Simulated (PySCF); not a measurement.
Isomers of CH8GeOSi. Computed with PySCF, PBE0-D3(BJ)/def2-SVP geometry optimisation, gas phase. Energies are electronic, without zero-point or thermal terms, for one conformer each. No frequencies were run at this level. Point groups hold within 0.08 Å.

Question: Rank from lowest to highest electronic energy at this level (kcal/mol).
A. `[CH3:1][O:2][SiH2:3][GeH3:4]` with C1–O2–Si3–Ge4 -178°
B. `[CH3:1][SiH2:2][O:3][GeH3:4]` with C1–Si2–O3–Ge4 65°
C. `[CH3:1][GeH2:2][O:3][SiH3:4]` with C1–Ge2–O3–Si4 -65°
D. `[CH3:1][O:2][GeH2:3][SiH3:4]` with C1–O2–Ge3–Si4 179°
E. `[OH:1][SiH2:2][CH2:3][GeH3:4]` with H–O1–Si2–C3 -64°, O1–Si2–C3–Ge4 -38°

Answer: B (0.0), C (2.8), E (10.3), A (24.7), D (37.4).

As drawn, the lowest has an Si–O bond and an Si–C bond, which the highest lacks.

```json
{"SMILES": "C[SiH2][O][GeH3]", "E (Eh)": "-2483.73831", "E rel (kcal/mol)": "0.0", "dipole (D)": "1.38", "point group": "C1", "A, B, C (MHz)": "8946, 1443, 1315"}
{"SMILES": "[CH3][GeH2][O][SiH3]", "E (Eh)": "-2483.73384", "E rel (kcal/mol)": "2.8", "dipole (D)": "1.75", "point group": "C1", "A, B, C (MHz)": "7563, 1770, 1535"}
{"SMILES": "O[SiH2][CH2][GeH3]", "E (Eh)": "-2483.72181", "E rel (kcal/mol)": "10.3", "dipole (D)": "1.81", "point group": "C1", "A, B, C (MHz)": "7327, 1582, 1386"}
{"SMILES": "CO[SiH2][GeH3]", "E (Eh)": "-2483.69893", "E rel (kcal/mol)": "24.7", "dipole (D)": "1.20", "point group": "near Cs", "A, B, C (MHz)": "11991, 1251, 1173"}
{"SMILES": "C[O][GeH2][SiH3]", "E (Eh)": "-2483.67870", "E rel (kcal/mol)": "37.4", "dipole (D)": "0.98", "point group": "near Cs", "A, B, C (MHz)": "8335, 1797, 1549"}
```

Question: How do the relative energies change in single points at PBE0/pcSseg-1 (no added dispersion term) on the same geometries?

Answer: 
```json
{"SMILES": "C[SiH2][O][GeH3]", "PBE0-D3(BJ)/def2-SVP (kcal/mol)": "0.0", "PBE0/pcSseg-1 (kcal/mol)": "0.0", "shift": "0.0"}
{"SMILES": "[CH3][GeH2][O][SiH3]", "PBE0-D3(BJ)/def2-SVP (kcal/mol)": "2.8", "PBE0/pcSseg-1 (kcal/mol)": "2.7", "shift": "-0.1"}
{"SMILES": "O[SiH2][CH2][GeH3]", "PBE0-D3(BJ)/def2-SVP (kcal/mol)": "10.3", "PBE0/pcSseg-1 (kcal/mol)": "10.7", "shift": "+0.4"}
{"SMILES": "CO[SiH2][GeH3]", "PBE0-D3(BJ)/def2-SVP (kcal/mol)": "24.7", "PBE0/pcSseg-1 (kcal/mol)": "25.2", "shift": "+0.5"}
{"SMILES": "C[O][GeH2][SiH3]", "PBE0-D3(BJ)/def2-SVP (kcal/mol)": "37.4", "PBE0/pcSseg-1 (kcal/mol)": "37.7", "shift": "+0.3"}
```

Each column counts from its own lowest isomer. The order is unchanged; the largest shift is 0.5 kcal/mol.

Wall-clock times with 12 atoms in the input: PBE0/pcSseg-1 NMR shielding (5 runs), 22 to 41 s each; PBE0-D3(BJ)/def2-SVP geometry optimisation (5 runs), 95 s to 3.1 min each. They ran on one thread of AMD EPYC or Intel Xeon at 2.5 GHz (where recorded). The times give a sense of scale, and aren't a controlled comparison. Some hosts were shared with other jobs.
